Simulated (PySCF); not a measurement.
Two probes of the same atoms: core binding energy and nuclear shielding

Compound: C7H15B.
Numbering: `[CH2:1]=[C:2]([CH3:3])[CH2:4][CH2:5][B:6]([CH3:7])[CH3:8]`

Structure used (PBE0-D3(BJ)/def2-SVP), in Å, numbered top down from 1:
```xyz
23
C7H15B angstrom
C      2.984   -0.896    0.461
C      1.858   -0.298    0.052
C      1.467    1.066    0.538
C      0.915   -0.967   -0.914
C     -0.493   -1.169   -0.343
B     -1.475    0.061   -0.234
C     -2.499    0.106    0.963
C     -1.534    1.187   -1.334
H      3.669   -0.407    1.159
H      3.259   -1.893    0.107
H      0.523    1.032    1.109
H      2.234    1.502    1.192
H      1.297    1.754   -0.307
H      0.853   -0.351   -1.830
H      1.349   -1.932   -1.221
H     -1.057   -1.834   -1.033
H     -0.437   -1.734    0.604
H     -2.869   -0.895    1.239
H     -3.353    0.786    0.822
H     -1.941    0.463    1.850
H     -1.584    2.186   -0.870
H     -0.728    1.184   -2.082
H     -2.495    1.074   -1.869
```

Binding energies: delta-SCF UKS SCAN, pcX-2 on the ionised atom, pcseg-1 elsewhere, spin-free X2C in PySCF 2.14.0. Shieldings: GIAO PBE0/pcSseg-1, non-relativistic, same geometry.

```json
{"atom": "C1", "isotropic shielding (ppm)": "66.2"}
{"atom": "C2", "isotropic shielding (ppm)": "28.0"}
{"atom": "C3", "isotropic shielding (ppm)": "160.3"}
{"atom": "C4", "isotropic shielding (ppm)": "146.0"}
{"atom": "C5", "isotropic shielding (ppm)": "150.2"}
{"atom": "C7", "isotropic shielding (ppm)": "168.9"}
```

Task: What are the C 1s binding energies of these atoms?

Result: 
```
atom                      environment  C 1s (eV)  isotropic shielding (ppm)
  C1             terminal =CH2 carbon     289.58                       66.2
  C5        sp3 carbon bound to boron     289.73                      150.2
  C7        sp3 carbon bound to boron     289.84                      168.9
  C2  fully substituted alkene carbon     290.32                       28.0
  C4                   allylic carbon     290.36                      146.0
  C3                   allylic carbon     290.59                      160.3
```

Task: Among the listed atoms, is the one with the highest binding energy also the least shielded?

Result: No. The highest binding energy is at C3 (290.59 eV, shielding 160.3 ppm), the lowest shielding at C2 (28.0 ppm, 290.32 eV).

Over these 6 sites the two quantities correlate at r = 0.09. By binding energy: C1 < C5 < C7 < C2 ≈ C4 < C3. By shielding: C2 < C1 < C4 < C5 < C3 < C7.

Of atoms equivalent by bonding only the ionised one is listed; its partners' own values can differ in this conformer. The unrestricted hole states depart most from a pure doublet (⟨S²⟩ = 0.75; over 0.85 named) for C 1s of C2 (0.87), which makes this value less certain. Isolated species at its PBE0-D3(BJ)/def2-SVP geometry (one conformer only).

Cost: of two timed runs behind this (inputs of 23 atoms), the shorter took 2.5 min of wall time and the longer 8.8 min, on one thread of Intel Xeon at 2.5 GHz. For example: PBE0/pcSseg-1 NMR shielding, 2.5 min. The hosts were shared with other jobs.
